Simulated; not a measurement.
Input (CCSD(T)/aug-cc-pVDZ):

Input:
```yaml
crystal:
  periodic: [false, false, false]
  atoms:
    - {symbol: C, position_ang: [-0.37708342, 1.08626761, 0.16283026]}
    - {symbol: C, position_ang: [-1.12385045, -0.28975267, 0.04106663]}
    - {symbol: C, position_ang: [0.33463378, -0.17758331, -0.04545889]}
    - {symbol: O, position_ang: [1.38188572, -0.73333852, -0.18772459]}
    - {symbol: H, position_ang: [-0.34007347, 1.55204714, 1.14085017]}
    - {symbol: H, position_ang: [-0.46474761, 1.77957040, -0.66571637]}
    - {symbol: H, position_ang: [-1.68856913, -0.47548796, -0.86526580]}
    - {symbol: H, position_ang: [-1.56389500, -0.70301121, 0.94130074]}
basis:
  gaussian:
    orbitals: aug-cc-pVDZ
total_charge: 1
magnetization: {spin_polarized: true, initial_magnetization: 1}
correlation: {method: ccsd_t, electrons: outside_noble_gas}
```

Output:

```
Functional definition: HF
integrals: 0.44 GiB planned
1271 factors; integrals over basis functions are off by at most 5.6e-4 eV
mean field: 0.48 GiB planned
mean field evaluation 1: about -5177.4725 eV, gradient 2.9e1 eV
mean field evaluation 2: about -5177.4743 eV, gradient 2.9e1 eV
mean field evaluation 4: about -5181.6144 eV, gradient 4.9e0 eV
mean field evaluation 8: about -5182.1363 eV, gradient 5.6e-1 eV
mean field evaluation 16: about -5180.5477 eV, gradient 1.8e1 eV
mean field evaluation 32: about -5179.6445 eV, gradient 2.1e-6 eV
mean field evaluation 64: about -5179.6440 eV, gradient 3.1e-2 eV
mean field evaluation 96: about -5176.6931 eV, gradient 2.0e0 eV
mean field evaluation 128: about -5177.0813 eV, gradient 9.9e-4 eV
mean field evaluation 160: about -5173.1955 eV, gradient 5.9e0 eV
mean field evaluation 192: about -5182.1432 eV, gradient 4.9e-4 eV
mean field evaluation 224: about -5176.2550 eV, gradient 8.6e-4 eV
mean field evaluation 256: about -5175.5215 eV, gradient 1.9e-3 eV
mean field -5182.14315777 eV, -190.4402484653 hartree, gradient 1.5e-6 eV, S^2 0.792664; 5 other end points of the search recorded, 0 dependent functions left out
determinant -5182.14315777 eV, -190.4402484653 hartree, with singles and doubles -5198.44835121 eV, -191.0394532721 hartree
determinant -5179.64454843 eV, -190.3484262657 hartree, with singles and doubles -5195.92784640 eV, -190.9468264288 hartree
determinant -5179.05136627 eV, -190.3266272234 hartree, with singles and doubles -5194.52660547 eV, -190.8953317745 hartree
4 core orbitals not correlated
reference -5182.14315777 eV, -190.4402484653 hartree; 11, 10 occupied and 113, 114 virtual orbitals, 1271 factors
second order -14.99814837 eV of doubles, -0.00000000 eV of singles
coupled cluster: 1.24 GiB planned
cycle   1  -16.26215528 eV  change   -5.4e-1 eV  update   2.5e-2
cycle   2  -16.28996870 eV  change   -2.8e-2 eV  update   6.3e-3
cycle   3  -16.29305674 eV  change   -3.1e-3 eV  update   3.0e-3
cycle   4  -16.29593741 eV  change   -2.9e-3 eV  update   1.3e-3
cycle   5  -16.29793753 eV  change   -2.0e-3 eV  update   7.4e-4
cycle   6  -16.29946568 eV  change   -1.5e-3 eV  update   3.7e-4
cycle   7  -16.29990736 eV  change   -4.4e-4 eV  update   1.3e-4
cycle   8  -16.30007119 eV  change   -1.6e-4 eV  update   4.4e-5
cycle   9  -16.30007983 eV  change   -8.6e-6 eV  update   1.5e-5
coupled cluster: 1.25 GiB planned
perturbative correction -0.65715271 eV, -0.0241499166 hartree
Total energy: -5199.10039031 eV, -191.0634152670 hartree
```

This state (charge 1, doublet) is run at the relaxed geometry of the species with charge 0 and multiplicity 1.
